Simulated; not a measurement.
Values are calculated unless marked as measured or tabulated.
Species: V2+. Configuration: [Ar] 3d1 4d2 (not the ground configuration).

Level of theory: non-relativistic Kohn-Sham, SCAN, spin-unpolarised, spherical densities, point nucleus; meta-GGA in the generalised Kohn-Sham scheme (a radial shooting solver on a logarithmic mesh with Libxc functionals).

Energy parts (hartree):
| part | energy |
|---|---|
| total | -941.54045 |
| kinetic | 940.79393 |
| electron-nucleus | -2204.40719 |
| Hartree | 366.01880 |
| exchange-correlation | -43.94599 |

Orbitals (lengths in bohr, moments of r in powers of bohr; <r^-3> diverges for s and p1/2):
| orbital | occ. | eigenvalue (hartree) | <r^-3> |
|---|---|---|---|
| 1s | 2 | -197.9232 | - |
| 2s | 2 | -23.64277 | - |
| 2p | 6 | -20.12363 | 302.6 |
| 3s | 2 | -3.97734 | - |
| 3p | 6 | -2.98201 | 38.20 |
| 3d | 1 | -1.42159 | 3.612 |
| 4d | 2 | -0.40456 | 0.3815 |

The highest occupied level is 4d at -11.009 eV. Summed over all electrons, <r^2> = 44.26 bohr^2, which gives a Langevin (diamagnetic) susceptibility term of -35.1 x 10^-6 cm^3/mol. The density falls to 0.001 e/bohr^3 at r = 5.08 bohr.

Empty levels of this run are not shown, since the potential may be unsettled where no density lies.

Time and hardware: the run behind this needed 0.08 s of wall time on one thread (processor not recorded).
